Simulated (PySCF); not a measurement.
## Does the structure fit the spectrum?

A compound C8H14Si gives the data below (simulated from a calculation) and was assigned the structure `C#CC/C([SiH3])=C\CCC`.

¹³C{¹H} NMR (computed): δ 139.6 (C), 118.3 (CH), 46.7 (C), 36.6 (CH2), 32.8 (CH), 29.1 (CH3), 15.7 (CH3), 0.8 (CH2).

¹H NMR (600 MHz, computed): δ 6.97 (d, 1H), 4.29 (m, 1H), 4.12 (m, 1H), 2.48 (s, 3H), 2.28 (m, 1H), 1.95 (m, 1H), 1.42 (m, 1H), 1.30 (s, 3H), 1.29 (m, 1H), 1.17 (m, 1H).

Equivalent nuclei averaged, no solvent model, one conformer, non-relativistic Hamiltonian. GFN2-xTB structure; shieldings: GIAO PBE0/pcSseg-1; PySCF 2.14.0 with density-fitted response routines.

Referencing at the same level of theory: ¹H and ¹³C vs TMS.

Question: Compare with the shifts computed for the proposed structure, pairing carbons in order of shift.

Answer: Atoms are numbered as in `[CH:1]#[C:2][CH2:3]/[C:4]([SiH3:5])=[CH:6]\[CH2:7][CH2:8][CH3:9]`; H(Xn) means a hydrogen on atom n.

```json
{"atom": "C6", "computed for proposal": "158.4", "given list": "139.6", "difference": "+18.8"}
{"atom": "C4", "computed for proposal": "136.6", "given list": "118.3", "difference": "+18.3"}
{"atom": "C2", "computed for proposal": "87.5", "given list": "46.7", "difference": "+40.8"}
{"atom": "C1", "computed for proposal": "75.2", "given list": "36.6", "difference": "+38.6"}
{"atom": "C7", "computed for proposal": "36.3", "given list": "32.8", "difference": "+3.5"}
{"atom": "C8", "computed for proposal": "25.3", "given list": "29.1", "difference": "-3.8"}
{"atom": "C3", "computed for proposal": "22.2", "given list": "15.7", "difference": "+6.5"}
{"atom": "C9", "computed for proposal": "14.6", "given list": "0.8", "difference": "+13.8"}
```

The rms difference is 22.6 ppm and the largest +40.8 ppm at C2 (alkyne carbon). The carbon types in order of shift don't match either: CH, C, C, CH, CH2, CH2, CH2, CH3 for the proposal against C, CH, C, CH2, CH, CH3, CH3, CH2 in the data. The proposal doesn't fit.

Question: Which isomer fits?

Answer: `C1=C(C)[C@H]1[C@@]1(C)CC[SiH2]1`.

Carbon types of the structure: 2 × C, 2 × CH, 2 × CH2, 2 × CH3, leaving 2 H on heteroatoms. δC 139.6: fully substituted alkene carbon; the olefinic region. δC 118.3: alkene CH; the olefinic region. δC 0.8: sp3 CH2 bonded to Si; an electropositive neighbour leaves it electron-rich and shielded. δH 2.48: hydrogen on an allylic methyl carbon; allylic position.

Other isomers checked: C#CC/C([SiH3])=C/CCC (rms 23.1 ppm); C#C[C@@](C)([SiH2]C)C(=C)C (rms 23.5 ppm).

The shifts were computed for this structure.

Shifts are as computed. Against solution values, carbons near 30 ppm lie about +3 ppm off and those near 130 ppm about +5 ppm. Of 1211 compounds with measured shifts, 218 miss one by over three times the rms of a fit or turn the order of signals round; such compounds aren't used in these exercises. Multiplicities follow the n + 1 count of equivalent neighbours, as no J values were calculated; m marks all less simple cases, F and P coupling included.

Cost: 4 timed runs behind this (PBE0/pcSseg-1 NMR shielding; inputs of 23 atoms) needed 37 s to 2 min of wall time each, on one thread of Arm Neoverse N1 or Intel Xeon 6975P-C. The hosts were shared, so the times are rough.
